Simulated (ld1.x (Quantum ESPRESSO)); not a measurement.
# Hg (Z = 80): ultrasoft pseudisation with LDA (PZ), scalar-relativistic reference atom.

| Property | Result |
| --- | --- |
| Element | Hg (Z = 80) |
| Generator | ld1.x (Quantum ESPRESSO) 7.5 |
| Type | ultrasoft |
| Functional | LDA (PZ) |
| Relativity | scalar-relativistic |
| Frozen core | [Xe] |
| Valence charge | 26 |
| Reference configuration | 4f14 5d10 6s1.75 6p0 (charge +0.25) |
| Partial waves | 6s (bound): rcut 1.65, rcutus 2.15 bohr; 6s channel at -0.35 Ry: rcut 1.65, rcutus 2.15 bohr; 6p (bound, empty): rcut 2.25, rcutus 2.65 bohr; 6p channel at 4.05 Ry: rcut 2.25, rcutus 2.65 bohr; 5d (bound): rcut 1.05, rcutus 1.45 bohr; 5d channel at -0.05 Ry: rcut 1.05, rcutus 1.45 bohr; 4f (bound): rcut 0.60, rcutus 0.80 bohr; 4f channel at -6.4 Ry: rcut 0.60, rcutus 0.80 bohr |
| Local potential | all-electron potential smoothed inside 0.90 bohr (lloc = -1) |
| Core correction | a·sin(br)/r model core inside 0.70 bohr |
| Augmentation charge | built from norm-conserving waves at rcut, not smoothed further |

All-electron outer shells of the reference configuration (LDA (PZ), scalar-relativistic, ld1.x):

```json
{"shell": "5s", "level (eV)": "-120.73", "outermost node (bohr)": "0.47", "outermost maximum (bohr)": "0.82"}
{"shell": "4f", "level (eV)": "-98.50", "outermost node (bohr)": "–", "outermost maximum (bohr)": "0.37"}
{"shell": "5p", "level (eV)": "-68.94", "outermost node (bohr)": "0.51", "outermost maximum (bohr)": "0.92"}
{"shell": "5d", "level (eV)": "-12.22", "outermost node (bohr)": "0.55", "outermost maximum (bohr)": "1.17"}
{"shell": "6s", "level (eV)": "-9.05", "outermost node (bohr)": "1.08", "outermost maximum (bohr)": "2.18"}
{"shell": "6p", "level (eV)": "-2.69", "outermost node (bohr)": "1.27", "outermost maximum (bohr)": "3.10"}
```

(1) Does the generator finish with these settings?

Answers

(1) No. ld1.x (Quantum ESPRESSO) 7.5 stopped with "compute_chi: chi too large beyond r_c": the function χ = (ε − T − V_loc)φ does not vanish beyond the cutoff radius.

Cost: the run behind this lasted 0.23 s of wall time on one thread (processor not recorded).
